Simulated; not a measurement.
HBe (SMILES [BeH]), doublet, at a GFN2-xTB geometry (such geometries of metal compounds can be far from the true shape) (the spin is typed, not shown lowest).

The program was given this input:
Input:
```yaml
crystal:
  periodic: [false, false, false]
  atoms:
    - {symbol: Be, position_ang: [-0.00000000, -0.00000000, -0.26243405]}
    - {symbol: H, position_ang: [0.00000000, 0.00000000, 1.04973619]}
basis:
  gaussian:
    orbitals: 6-31+G_.json
hamiltonian:
  xc: pbe
magnetization: {spin_polarized: true, initial_magnetization: 1}
```
The basis file holds 6-31+G* in the JSON format of the Basis Set Exchange.

### Question
What does this run give for the number of basis functions, <S^2>, total energy?

### Answer

The number of basis functions comes out as 21. The <S^2> is 0.750 and the total energy is -30.425703 Ry.
